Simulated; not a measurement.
Reactions of BrH₅OSi₂, SMILES `O[SiH2][SiH2]Br`.

Calculated with an electronic-structure code (gas phase, PBE0-D4/def2-TZVP geometries, no zero-point term in ΔE). CBS: MP2 limit from def2 TZ/QZ plus the TZ coupled-cluster correction, frozen cores. This one scheme is used for every species. Elements past krypton have def2 core potentials. For Br, Sn outer-core shells are correlated without core-valence functions, which leaves a few kJ/mol of doubt a bond. Scalar relativity is left out up to krypton. One conformer a species, not always the lowest.

Order these by ΔE at CCSD(T)/CBS, lowest first. (Best estimate.)
A. `O[SiH2][SiH2]Br` + `C#CO[SiH2]F` → `C#CO[SiH2]Br` + `O[SiH2][SiH2]F`
B. `O[SiH2][SiH2]Br` + `C=N` → `C=N[SiH2]Br` + `O[SiH3]`
C. `O[SiH2][SiH2]Br` + `[SiH3]CS` → `O[SiH2]SC[SiH3]` + `[SiH3]Br`
D. `O[SiH2][SiH2]Br` + `F[Si](F)(F)[SnH3]` → `O[SiH2][SiH2][SnH3]` + `F[Si](F)(F)Br`

C (-0.69 eV), B (-0.43 eV), D (-0.15 eV), A (+0.29 eV).

Largest T1 diagnostic: 0.013, for `O[SiH2][SiH2][SnH3]`.

Wall times of runs on species here: PBE0-D4/def2-TZVP vibrational analysis (11 runs), 11 s to 4.3 min each. They ran on 2 to 4 threads of various Arm Neoverse and Intel Xeon processors (where recorded). Some shared hosts; development build.
